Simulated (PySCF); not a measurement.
[Ti(OH)2] (charge 0, multiplicity 3)

Calculation: r2SCAN-D4/def2-TZVP // r2SCAN-D4/def2-SVP (PySCF).

```json
{
  "highest_occupied_spin_orbital": "-3.99 eV",
  "dipole_moment": "0.86 D",
  "mean_distance_from_the_central_atom_to_its_bonded_neighbours": "1.801 Å",
  "coordination_number": "2",
  "charge on the central atom (Mulliken)": "0.92 e",
  "charge on the central atom (meta-Löwdin)": "0.84 e",
  "spin population on the central atom (Mulliken)": "2.09",
  "total_energy": "-1001.1485 Ha",
  "cost": "very roughly 13 core-minutes"
}
```

Bonds (Å): Ti1–O2 1.801, Ti1–O4 1.801, O2–H3 0.960, O4–H5 0.960. Angles (°): O2–Ti1–O4 155.1, Ti1–O2–H3 163.9, Ti1–O4–H5 163.9.
Charge 0, spin multiplicity 3.
